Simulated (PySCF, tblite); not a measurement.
Isomers of C2H8PSi2 (doublet state), one GFN2-xTB conformer each. Single-point energies are computed at B3LYP/pcH-1 (PySCF, gas phase, no added dispersion term), electronic only. GFN2-xTB treats the open shell by occupation alone, and not every SCF solution was tested for stability.

```tsv
SMILES	GFN2-xTB relative energy (kJ/mol)
[H]/[C]=C\[SiH2][SiH2]P	119.8
C=C[SiH2][SiH]P	0.0
```

Conformers: `[H]/[C:1]=[CH:2]\[SiH2:3][SiH2:4][PH2:5]` (doublet state) with C1–C2–Si3–Si4 -161°, C2–Si3–Si4–P5 -7°, Si3–Si4–P5–H 169° and 77°; `[CH2:1]=[CH:2][SiH2:3][SiH:4][PH2:5]` (doublet state) with C1–C2–Si3–Si4 -77°, C2–Si3–Si4–P5 -34°, Si3–Si4–P5–H 60° and 153°.

Task: What does B3LYP/pcH-1 give for the same structures?

Result: 
```
                 SMILES  B3LYP/pcH-1 E (Eh)  B3LYP/pcH-1 (kJ/mol)  GFN2-xTB (kJ/mol)  point group
        C=C[SiH2][SiH]P         -1001.34191                   0.0                0.0           C1
[H]/[C]=C\[SiH2][SiH2]P         -1001.29884                 113.1              119.8           C1
```

Both levels put the same isomer lowest. 

Task: What happens when harmonic zero-point energies from GFN2-xTB frequencies are added?

Result: 
| SMILES | ZPE (kJ/mol) | electronic (kJ/mol) | with ZPE (kJ/mol) |
| --- | --- | --- | --- |
| C=C[SiH2][SiH]P | 216.5 | 0.0 | 0.0 |
| [H]/[C]=C\[SiH2][SiH2]P | 203.4 | 113.1 | 99.9 |

The zero-point energies span 13.1 kJ/mol. The order is unchanged.

Wall time of the runs with 13 atoms in the input: PySCF (2 runs), 55 to 96 s each. They ran on one thread of Arm Neoverse N1 or Arm Neoverse V1. The times give a sense of scale. The hosts were shared with other jobs.
